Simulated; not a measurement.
Values are calculated unless marked as measured or tabulated.
All-electron atom: the silicon ion Si2+ in [Ne] 3s2.

Level of theory: non-relativistic Kohn-Sham, r2SCAN, spin-polarised, spherical densities, point nucleus; meta-GGA in the generalised Kohn-Sham scheme (a radial shooting solver on a logarithmic mesh with Libxc functionals).

Energy parts (eV):
part                      energy
total                  -7848.819
kinetic                 7838.321
electron-nucleus      -18457.646
Hartree                 3320.414
exchange-correlation    -549.908

Orbitals (lengths in bohr, moments of r in powers of bohr):
| orbital | occ. | eigenvalue (eV) | <r> |
|---|---|---|---|
| 1s | 2 | -1814.358 | 0.1116 |
| 2s | 2 | -164.1661 | 0.5666 |
| 2p | 6 | -119.0599 | 0.5356 |
| 3s | 2 | -28.6587 | 1.968 |

The highest occupied level is 3s at -28.659 eV. Summed over all electrons, <r^2> = 11.81 bohr^2, which gives a Langevin (diamagnetic) susceptibility term of -9.36 x 10^-6 cm^3/mol.

The run behind this needed 0.12 s on one thread of Arm Neoverse N1. The host was shared with other jobs, which can slow a run.
